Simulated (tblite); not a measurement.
Species: C₃H₅BF₃N.
SMILES: `[BH3-][N+]#CCC(F)(F)F`

Computed with GFN2-xTB (tblite): harmonic, unscaled wavenumbers at the GFN2-xTB geometry, gas phase. Against measured fundamentals such values can be off by several per cent, at times by over 20. Modes of hydrogen on boron can be 10 to 20 % off.

Harmonic wavenumbers (cm⁻¹): 36.4, 44.5, 71.7, 159.4, 193.3, 301.8, 318.0, 320.5, 392.6, 472.4, 480.2, 590.7, 753.8, 811.1, 826.3, 838.8, 888.7, 1048.0, 1062.5, 1086.3, 1096.0, 1153.5, 1154.3, 1162.6, 1170.5, 1274.9, 1383.8, 2358.5, 2439.2, 2442.1, 2453.6, 2950.9, 2958.6.

A = 4800, B = 1008, C = 988.1 MHz; mass 123.047 u (most abundant isotopes); point group Cs, symmetry number 1.

Zero-point energy?

½Σν̃ = 17348 cm⁻¹ = 49.60 kcal/mol.

What is S at 298.15 K and 1 bar for an ideal gas of classical rigid rotors and harmonic oscillators?

Translation 40.36, rotation 28.60, vibration 27.77: S = 96.7 cal/(mol K).

And Cp and H(298.15 K) − H(0)?

Cp = 33.21 cal/(mol K), of which vibrations give 25.26 (their classical limit is 33 R = 65.6); H(298.15 K) − H(0) = 6.42 kcal/mol without the zero-point energy, 4.05 from vibrations.

How do the functions run with temperature in this model?

| T (K) | S (cal/(mol K)) | Cp (cal/(mol K)) | H − H(0) (kcal/mol) | G − H(0) (kcal/mol) | ln q(vib) |
| --- | --- | --- | --- | --- | --- |
| 100 | 70.2 | 17.8 | 1.33 | -5.69 | 2.30 |
| 200 | 85.0 | 25.8 | 3.52 | -13.49 | 4.83 |
| 300 | 96.9 | 33.3 | 6.48 | -22.60 | 7.18 |
| 500 | 117.0 | 45.4 | 14.44 | -44.06 | 11.57 |
| 800 | 140.9 | 56.0 | 29.81 | -82.90 | 17.49 |
| 1000 | 153.9 | 60.2 | 41.45 | -112.40 | 21.02 |

q(vib) and H(0) count from the zero-point level.

Blend soft modes into free rotors: weight 1/[1 + (100 cm⁻¹/ν̃)⁴] for the oscillator and the rest for a rotor with moment μB/(μ + B), μ = h/(8π²ν), B = 10⁻⁴⁴ kg m². What vibrational entropy results?

24.14 cal/(mol K) in place of 27.77, which changes −T·S at 298.15 K by +1.08 kcal/mol.

Hindered rotation and anharmonicity are outside this model.

Conformer computed: `[BH3-:1][N+:2]#[C:3][CH2:4][C:5]([F:6])([F:7])[F:8]`: C3–C4–C5–F6 179°.

Cost: the GFN2-xTB harmonic vibrations run behind this (13 atoms in its input) took 0.46 s of wall time on one thread of Arm Neoverse N1, with a peak memory of 0.18 GiB. The host was shared, so the time is rough.
